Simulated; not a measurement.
Br2Pb, singlet, at a GFN2-xTB geometry (such geometries of metal compounds can be far from the true shape) (core potentials on Pb); R2SCAN/def2-SVP run with an electronic-structure code.

Starting point, a job that works:

The input:
Input:
```yaml
crystal:
  periodic: [false, false, false]
  atoms:
    - {symbol: Pb, position_ang: [0.00240630, 0.00054633, 0.75031546]}
    - {symbol: Br, position_ang: [1.12249584, -1.65311511, -0.88134668]}
    - {symbol: Br, position_ang: [-1.12813346, 1.65183512, -0.87653525]}
basis:
  gaussian:
    orbitals: def2-SVP
hamiltonian:
  xc: r2scan
```

It converges to -5340.75556 Eh.

Edit:
```diff
 crystal:
-  periodic: [false, false, false]
   atoms:
```

Problem. Predict the outcome of the edited job.

Solution. periodic was left out. The program stops before any SCF cycle: `Error: YAML parse error: error: line 2 column 3: crystal: missing field 'lattice' (a structure is typed as 'lattice' and 'atoms', a molecule's as 'atoms' in Å alone, or read from a run's directory, 'checkpoint')`.

Edit:
Input:
```diff
   gaussian:
-    orbitals: def2-SVP
+  orbitals: def2-SVP
 hamiltonian:
```

Problem. What happens when this is run?

Solution. The block under gaussian lost its indent. The program stops before any SCF cycle: `Error: YAML parse error: error: line 8 column 11: 'gaussian:' is empty; name the basis at 'orbitals', or remove the key`.

Edit:
```diff
   atoms:
-    - {symbol: Pb, position_ang: [0.00240630, 0.00054633, 0.75031546]}
+    - {symbol: Pb, position: [0.00240630, 0.00054633, 0.75031546]}
```

Problem. What happens when this is run?

Solution. position was typed without its unit. The program stops before any SCF cycle: `Error: invalid value for 'crystal.atoms': an atom of a molecule in open space has symbol and position_ang alone`.

Edit:
Input:
```diff
 hamiltonian:
-  xc: r2scan
+  xc: r2sccan
```

Problem. What does the program do after this edit?

Solution. The functional is misspelt as r2sccan. The program stops before any SCF cycle: `Error: YAML parse error: error: line 11 column 7: hamiltonian.xc: unknown variant 'r2sccan', expected one of 'lda', 'lda-pw', 'pw92', 'pbe', 'pbesol', 'rpbe', 'revpbe', 'blyp', 'pbe0', 'revpbe0', 'b3lyp', 'b3lyp5', 'hse06', 'wpbeh', 'hiss', 'lc_wpbe', 'cam_b3l`.
